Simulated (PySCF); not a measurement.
The same groups moved round the core (quinoline silyl+mercapto). Isolated molecules, 0 K electronic values unless said otherwise. One relaxed conformer stands for each flexible species; it need not be the lowest. Strings in code marks are SMILES.

Calculation: PBE-D3(BJ)/def2-TZVP // PBE-D3(BJ)/def2-SVP (PySCF 2.14.0). Delta-SCF ions had no search for a lower state. Excitations are Tamm–Dancoff values on a coarser integration grid. The basis has no diffuse functions, so Rydberg states are missing or too high.

```csv
species,T1 excitation (TDA) (eV),vertical ionisation energy (Delta-SCF) (eV),S1–T1 gap (TDA) (eV),S1 oscillator strength
`c1cc2c(nc1)ccc(c2[SiH3])S` (C–C–S–H torsion 159°),2.66,7.86,0.74,0.053
`Sc1c2c(cccc2)nc(c1)[SiH3]` (C–C–S–H torsion 152°),2.62,7.97,0.63,0.005
`[SiH3]c1cc(S)c2ncccc2c1` (C–C–S–H torsion 180°),2.24,7.57,0.60,0.048
`[SiH3]c1cc(S)cc2cccnc12` (C–C–S–H torsion 0°),2.54,7.80,0.75,0.068
`[SiH3]c1cc(S)cc2ncccc12` (C–C–S–H torsion 180°),2.59,7.82,0.74,0.075
`c1ccnc2cc(c(cc12)[SiH3])S` (C–C–S–H torsion 179°),2.63,7.81,0.64,0.045
`[SiH3]c1cc2ncccc2cc1S` (C–C–S–H torsion 179°),2.59,7.81,0.68,0.046
`[SiH3]c1ccc(S)c2cccnc12` (C–C–S–H torsion 139°),2.53,7.93,0.70,0.082
```
